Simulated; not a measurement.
The numbers below are computed, except where a source is named.
All-electron atom: Se28+ in [He] 2s2 2p2. Code: a radial shooting solver on a logarithmic mesh with Libxc functionals. Model: Dirac Kohn-Sham, PBEsol, spin-unpolarised, spherical densities, point nucleus; open shells are shared between the two j in proportion to 2j + 1; speed of light set to 1370.36 atomic units (10 times the physical value, a model run).

Unscreened Slater integrals over Kohn-Sham orbitals (eV). Large and small components are both included.

\begin{tabular}{lr}
integral & value \\ \hline
F0(2p3/2,2p3/2) & 154.47 \\
F2(2p3/2,2p3/2) & 74.193 \\
F0(2p3/2,2p1/2) & 154.48 \\
G2(2p3/2,2p1/2) & 74.191 \\
F0(2p3/2,2s1/2) & 139.70 \\
G1(2p3/2,2s1/2) & 78.076 \\
F0(2p3/2,1s1/2) & 208.31 \\
G1(2p3/2,1s1/2) & 39.984 \\
F0(2p1/2,2p1/2) & 154.50 \\
F0(2p1/2,2s1/2) & 139.71 \\
G1(2p1/2,2s1/2) & 78.070 \\
F0(2p1/2,1s1/2) & 208.36 \\
G1(2p1/2,1s1/2) & 39.994 \\
F0(2s1/2,2s1/2) & 130.55 \\
F0(2s1/2,1s1/2) & 182.50 \\
G0(2s1/2,1s1/2) & 18.160 \\
F0(1s1/2,1s1/2) & 569.73 \\
\end{tabular}

The run behind this took 0.04 s of wall time on one thread (processor not recorded).
